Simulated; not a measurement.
Level of theory: PBE-D3(BJ)/def2-SVP. Isolated molecules, 0 K electronic values unless said otherwise.

Reference species: Ge10H16 nanodot (neutral, multiplicity 1).

```yaml
vertical ionisation energy (Delta-SCF): 8.29 eV
HOMO: -6.53 eV
HOMO–LUMO gap: 5.12 eV
```

Changed species: Ge35H36 nanodot.

Problem. Give the shifts of the vertical ionisation energy (Delta-SCF), HOMO and HOMO–LUMO gap.

Solution. the vertical ionisation energy (Delta-SCF) decreases by 1.29 eV, to 7.00 eV; the HOMO rises by 0.73 eV, to -5.80 eV; the HOMO–LUMO gap drops by 1.40 eV, to 3.72 eV.
